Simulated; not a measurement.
The fermium ion Fm2+, 98 electrons, occupied as [Rn] 5f12 (the NIST ground configuration). Method: Dirac Kohn-Sham, BLYP, spin-unpolarised, spherical densities, finite nucleus; open shells fill j = l - 1/2 first; Fermi nuclear charge, rms radius 5.89 fm (estimated from 0.836 A^(1/3) + 0.57 fm); computed with a radial shooting solver on a logarithmic mesh with Libxc functionals.

Unscreened Slater integrals over Kohn-Sham orbitals (eV). Large and small components are both included. Empty in this configuration: 7s1/2.

integral,value
"F0(5f7/2,5f7/2)",21.976
"F2(5f7/2,5f7/2)",10.697
"F4(5f7/2,5f7/2)",6.9294
"F6(5f7/2,5f7/2)",5.0703
"F0(5f7/2,5f5/2)",22.374
"F2(5f7/2,5f5/2)",10.913
"F4(5f7/2,5f5/2)",7.0774
"G2(5f7/2,5f5/2)",10.894
"G4(5f7/2,5f5/2)",7.0676
"G6(5f7/2,5f5/2)",5.1751
"F0(5f7/2,6p3/2)",16.701
"F2(5f7/2,6p3/2)",7.0338
"G2(5f7/2,6p3/2)",4.4747
"G4(5f7/2,6p3/2)",3.2860
"F0(5f7/2,6p1/2)",19.006
"G4(5f7/2,6p1/2)",4.6865
"F0(5f7/2,7s1/2)",9.5114
"G3(5f7/2,7s1/2)",0.60256
"F0(5f5/2,5f5/2)",22.791
"F2(5f5/2,5f5/2)",11.151
"F4(5f5/2,5f5/2)",7.2430
"F0(5f5/2,6p3/2)",16.863
"F2(5f5/2,6p3/2)",6.9586
"G2(5f5/2,6p3/2)",4.2474
"G4(5f5/2,6p3/2)",3.1469
"F0(5f5/2,6p1/2)",19.245
"G2(5f5/2,6p1/2)",6.3425
"F0(5f5/2,7s1/2)",9.5443
"G3(5f5/2,7s1/2)",0.55494
"F0(6p3/2,6p3/2)",14.586
"F2(6p3/2,6p3/2)",7.9363
"F0(6p3/2,6p1/2)",15.788
"G2(6p3/2,6p1/2)",7.8209
"F0(6p3/2,7s1/2)",9.1170
"G1(6p3/2,7s1/2)",1.3099
"F0(6p1/2,6p1/2)",17.492
"F0(6p1/2,7s1/2)",9.3263
"G1(6p1/2,7s1/2)",0.65106
"F0(7s1/2,7s1/2)",7.5783

Run time: the run behind this took 0.28 s of wall time on one thread (processor not recorded).
